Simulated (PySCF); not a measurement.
An unknown gives this computed stick spectrum. Computed with TDDFT PBE0/def2-SVPD, vertical, gas phase, core orbitals frozen in the response (PySCF 2.14.0, density-fitted response routines). Geometries: PBE0-D3(BJ)/def2-SVP, one conformer each.

```
state  λ (nm)       f
   S1   310.2  0.0000
   S2   285.3   0.033
   S3   277.1  0.0003
   S4   248.8   0.178
   S5   204.6   0.033
   S6   198.5   0.065
```

Orbital energies (eV): HOMO-3 -9.38, HOMO-2 -8.98, HOMO-1 -8.59, HOMO -8.09, LUMO -2.84, LUMO+1 -1.13, LUMO+2 -0.38.

Problem. Which structure fits?
A. `O=[N+]([O-])c1cccc(F)c1`
B. `O=COc1ccccn1`
C. `FC(F)Oc1ccccn1`

Solution. A. Its S1, at 4.00 eV, is the lowest among the candidates; the nearest of the others has S1 at 5.17 eV. S1 is HOMO-2→LUMO (95%). Löwdin shares by element: HOMO carbon 56% or more, fluorine 12% (atoms not listed hold the other 33%); LUMO oxygen 38%, nitrogen 24%, carbon 9% or more (atoms not listed hold the other 29%). At the same level the other candidates give, for their lowest levels:
- `O=COc1ccccn1`: 240 nm (f 0.003); 230 nm (f 0.098); 229 nm (f 0.001); 223 nm (f 0.001); 212 nm (f 0.142); T1 4.13 eV; HOMO -7.65, LUMO -1.24 eV
- `FC(F)Oc1ccccn1`: 236 nm (f 0.044); 232 nm (f 0.026); 212 nm (f 0.003); 200 nm (f 0.110); 176 nm (f 0.003); T1 4.04 eV; HOMO -7.50, LUMO -1.23 eV

Conformer computed: `[O:1]=[N+:2]([O-:3])[c:4]1[cH:5][cH:6][cH:7][c:8]([F:9])[cH:10]1`: O1–N2–C4–C5 180°.
Triplets come from the Tamm–Dancoff approximation.

Cost: 3 timed runs behind this (TDDFT PBE0/def2-SVPD; inputs of 14 to 15 atoms) took 88 s to 6.8 min of wall time each, on one thread of Intel Xeon Platinum 8259CL (where recorded). Some hosts were shared with other jobs.
